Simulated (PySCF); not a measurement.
A GIAO shielding run with PySCF 2.14.0 with density-fitted response routines (density fitting, scalar relativity only through the core potential, gas phase) on `[O]=[Ta-](=[O])([Cl])[Cl]`, [Cl2O2Ta]-:

```
{"job": {"kind": "nmr", "xc": "PBE0", "basis": {"default": "pcSseg-1", "Ta": "def2-TZVP"}}, "charge": -1, "multiplicity": 1}
Ta     0.082993    -0.005389     0.081099
O     -0.186909    -0.139405     1.805802
O      1.816251    -0.028016    -0.170605
Cl    -0.811109     2.066818    -0.715907
Cl    -0.901236    -1.894007    -1.000389
```

Hardware: 1 thread of an Arm Neoverse V1, shared host. The job also computes population analyses, field gradients.

(1) How large is the calculation?

(2) How long does it take?

(3) And these other runs on the same molecule and hardware: GIAO shielding at wB97X-D/pcSseg-1 (def2-TZVP on Ta)?

Answers

(1) 64 electrons, 122 basis functions and 703 auxiliary functions.

(2) 7.7 s of wall time, with 14 SCF cycles and 5 response iterations. Times on a shared host scatter by some tens of per cent.

(3) wB97X-D/pcSseg-1 (def2-TZVP on Ta): 122 functions, 10 s.
